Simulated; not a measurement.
Results of a calculation; reference values are marked as such.
All-electron atom: Ac63+ in [Ar] 3d8. Level of theory: non-relativistic Kohn-Sham, PBE, spin-polarised, spherical densities, point nucleus; open shells are filled with parallel spins first (spin-orbit coupling, left out, can overturn this in heavy ions); relativity is left out, which matters for an element this heavy (a radial shooting solver on a logarithmic mesh with Libxc functionals).

Normalised radial functions P(r) = r R(r), r in bohr:

```
   r/bohr * 2p down, o 3s down, + 3d down (the largest magnitude, 4.01, reaches the edge; | marks zero, & curves that meet)
 0.001875                             &  o
 0.002603                             +*  o
 0.003613                             +*   o
 0.005016                             + *   o
 0.006963                             +  *   o
 0.009666                             +     *o
  0.01342                             +    o   *
  0.01863                             |+o           *
  0.02586                          o  | +                 *
   0.0359                     o       |    +                   *
  0.04983                  o          |       +                  *
  0.06917                      o      |            +         *
  0.09603                             |    o         *  +
   0.1333                             |     *          o+
   0.1836                             | *           +   o
   0.2548                             *      +  o
   0.3538                             * +o
   0.4911                             &
```

2p down: eigenvalue -19618.7 eV, 0 radial nodes, <r> = 0.0598 bohr, 90 % of the charge inside 0.0963 bohr. 3s down: eigenvalue -7682.8 eV, 2 radial nodes at r = 0.0218, 0.0848 bohr, <r> = 0.172 bohr, 90 % of the charge inside 0.249 bohr. 3d down: eigenvalue -7031.4 eV, 0 radial nodes, <r> = 0.140 bohr, 90 % of the charge inside 0.214 bohr.

The run behind this took 0.09 s (wall time) on one thread (processor not recorded).
